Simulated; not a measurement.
Values are calculated unless marked as measured or tabulated.
All-electron atom: neutral seaborgium in [Rn] 5f14 6d3.5 7s2 7p0.5 (fractional occupations, a model configuration). Code: a radial shooting solver on a logarithmic mesh with Libxc functionals. Model: scalar-relativistic Kohn-Sham, r2SCAN, spin-polarised, spherical densities, finite nucleus; open shells are filled with parallel spins first (spin-orbit coupling, left out, can overturn this in heavy ions); meta-GGA in the generalised Kohn-Sham scheme; Fermi nuclear charge, rms radius 5.97 fm (estimated from 0.836 A^(1/3) + 0.57 fm).

Unscreened Slater integrals over Kohn-Sham orbitals (hartree). They are taken over the spin-up orbitals.

F0(7p,7p): 0.19715
F2(7p,7p): 0.10346
F0(7p,6d): 0.24378
F2(7p,6d): 0.084614
G1(7p,6d): 0.053867
G3(7p,6d): 0.038574
F0(7p,7s): 0.23369
G1(7p,7s): 0.11129
F0(7p,5f): 0.26234
F2(7p,5f): 0.030608
G2(7p,5f): 0.0072416
G4(7p,5f): 0.0064311
F0(6d,6d): 0.40647
F2(6d,6d): 0.20966
F4(6d,6d): 0.13757
F0(6d,7s): 0.34560
G2(6d,7s): 0.13310
F0(6d,5f): 0.52070
F2(6d,5f): 0.14415
F4(6d,5f): 0.070546
G1(6d,5f): 0.058306
G3(6d,5f): 0.047932
G5(6d,5f): 0.037347
F0(7s,7s): 0.31277
F0(7s,5f): 0.40137
G3(7s,5f): 0.018079
F0(5f,5f): 1.0491
F2(5f,5f): 0.52715
F4(5f,5f): 0.34782
F6(5f,5f): 0.25696

Derived for the open shells (J is the average intra-shell exchange parameter used in DFT+U). 6d: Racah B = F2/49 - 5 F4/441 = 0.002719 hartree, C = 35 F4/441 = 0.01092 hartree, C/B = 4.02, F4/F2 = 0.656, J = (F2 + F4)/14 = 0.02480 hartree. 7p: J = F2/5 = 0.02069 hartree.

Run time: the calculation behind this took 0.38 s (wall time) on one thread (processor not recorded).
